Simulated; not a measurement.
Reaction (substitution at a C–Si bond): `OC([SiH3])([SiH3])S` + H–F → `OC(F)([SiH3])S` + SiH₄

Calculated with an electronic-structure code (gas phase, PBE0-D4/def2-TZVP geometries, no zero-point term in ΔE). CBS: MP2 limit from def2 TZ/QZ plus the TZ coupled-cluster correction, frozen cores. This one scheme is used for every species. Functionals use def2-TZVPP. One conformer a species, not always the lowest.

`OC([SiH3])([SiH3])S`:

Z-matrix (Å, degrees):
```
C
Si 1 1.907
Si 1 1.896 2 111.3
O 1 1.423 2 109.5 3 118.1
S 1 1.810 2 107.0 3 -118.4
H 2 1.484 1 111.8 3 62.2
H 2 1.484 1 107.9 3 -59.0
H 2 1.488 1 107.6 3 -176.9
H 3 1.487 1 108.3 2 -171.5
H 3 1.484 1 108.4 2 -52.0
H 3 1.485 1 110.4 2 68.2
H 4 0.964 1 108.2 2 71.0
H 5 1.348 1 98.3 2 167.7
```

H–F:

Cartesian coordinates in Å:
```
F -0.178 -0.241 -0.349
H 0.178 0.241 0.349
```

`OC(F)([SiH3])S`:

Cartesian coordinates in Å:
```
O 0.087 -0.904 1.483
C -0.375 -0.287 0.355
F -1.292 -1.104 -0.292
Si 1.086 0.086 -0.827
S -1.249 1.252 0.842
H -0.641 -0.996 2.114
H 1.734 -1.187 -1.230
H 0.516 0.773 -2.011
H 2.042 0.966 -0.117
H -1.907 1.399 -0.318
```

SiH₄:

Cartesian coordinates in Å:
```
Si 0.000 0.000 0.000
H -0.632 1.322 -0.237
H 1.412 0.194 0.417
H -0.041 -0.800 -1.250
H -0.738 -0.717 1.070
```

| level | ΔE (eV) |
| --- | --- |
| PBE0 | 0.36 |
| HF/CBS(def2) | 0.13 |
| MP2/CBS(def2) | 0.70 |
| CCSD/CBS(def2) | 0.51 |

What does CCSD(T)/CBS give? (Estimate.)

The program gave: +0.55 eV. The listed levels differ from it by -0.19, -0.42, 0.15, -0.04 eV.

Largest T1 diagnostic among the species: 0.013.

In def2-TZVPP, CCSD(T) changes the Hartree–Fock value by +0.36 eV (the triples alone add +0.04 eV) and MP2 changes it by +0.51 eV. The D4 term adds +0.17 eV with B3LYP and +0.09 eV with PBE0; it sums over pairs of atoms, weighted by their polarisabilities, and B3LYP, whose exchange is more repulsive, gets the larger term. From PBE to PBE0 (25 % exact exchange), in def2-TZVPP and without D4, ΔE moves by +0.06 eV.

B3LYP here is the variant with VWN-RPA as its local correlation; programs differ in this.

CCSD(T)/CBS has its own doubt, a few kJ/mol and more with outer-core shells, so smaller differences from it don't rank the levels.

Wall times of runs on species here (2 to 13 atoms): PBE0-D4/def2-TZVPP single point (4 runs), 0.15 to 4.8 s each on 2 to 4 threads; PBE0-D4/def2-TZVP vibrational analysis (2 runs), 1.2 to 9 s each on 2 threads; PBE0-D4/def2-TZVP relaxation (4 runs), 0.76 to 48 s each on 2 to 4 threads; CCSD(T)/def2-TZVPP single point (4 runs), 0.25 s to 14 min each on 2 to 4 threads. They ran on Arm Neoverse V1 or Arm Neoverse V2 (where recorded). Some hosts were shared, and the program was a development build.
